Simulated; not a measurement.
An input meant for (ZnSe)2 ring (Zn₂Se₂) (charge 0, triplet; atoms displaced at random, 0.08 Å in each coordinate).

```yaml
crystal:
  periodic: [false, false, false]
  atoms:
    - {symbol: Zn, position_ang: [0.780017, 0.782713, 0.592114]}
    - {symbol: Se, position_ang: [0.346946, 1.182209, -1.609634]}
    - {symbol: Zn, position_ang: [-0.673272, -0.708336, -0.679298]}
    - {symbol: Se, position_ang: [1.080017, 0.782713, 0.642114]}
basis:
  gaussian: {orbitals: def2-mTZVPP}
magnetization: {spin_polarized: true, initial_magnetization: 2}
hamiltonian: {xc: {name: wB97}}
scf: {lower_state_search: off}
output: {forces: true}
```

```sh
$ dft run in.yaml --threads 4 --pin off --events-out ev --progress --plain --max-ram 3916MiB
```

Output, abridged:

```
Functional definition: wB97
1496 factors; their error is unknown
312 factors; integrals over basis functions are off by at most 2.6e-5 eV
mean field evaluation 1: about -220357.4910 eV, gradient 9.9e1 eV
mean field evaluation 2: about -220360.9968 eV, gradient 5.0e1 eV
mean field evaluation 4: about -220369.2213 eV, gradient 4.7e0 eV
mean field evaluation 8: about -220369.3624 eV, gradient 2.5e-1 eV
mean field evaluation 16: about -220369.1733 eV, gradient 1.6e-2 eV
mean field evaluation 32: about -220369.1733 eV, gradient 3.9e-5 eV
a density is far from that of the atoms, so the factors are made again for it
1488 factors; integrals over basis functions are off by at most 1.8e-4 eV
312 factors; integrals over basis functions are off by at most 2.6e-5 eV
mean field -220369.17108928 eV, -8098.4176659420 hartree, gradient 4.0e-6 eV, S^2 2.025521; 0 other end points of the search recorded, 0 dependent functions left out
reference -220369.17108292 eV, -8098.4176657081 hartree; 65, 63 occupied and 73, 75 virtual orbitals, 1488 factors
Total energy: -220369.17108292 eV, -8098.4176657081 hartree
Atom 0 at     0.780017     0.782713     0.592114 Å, force -60952.440471     2.759198 -10164.752659 eV/Å
Atom 1 at     0.346946     1.182209    -1.609634 Å, force    -1.533935     0.579494    -2.311111 eV/Å
Atom 2 at    -0.673272    -0.708336    -0.679298 Å, force    -0.169279    -0.508860    -0.102516 eV/Å
Atom 3 at     1.080017     0.782713     0.642114 Å, force 60954.143684    -2.829832 10167.166286 eV/Å
Dipole moment:     0.017349    -0.180232     0.699478 e Å
Checks for a lower state left out: stability, starts, cluster_reference, orbital_swaps, neighbouring_geometries, increment
```

In this input one atom was put on top of another. Self-consistency was reached. The result belongs to that input, not to the species as meant.

Timing: the calculation behind this (4 atoms in its input) took 18 s (wall time) on 4 threads of Arm Neoverse V1. The host was shared, and the program was a development build.
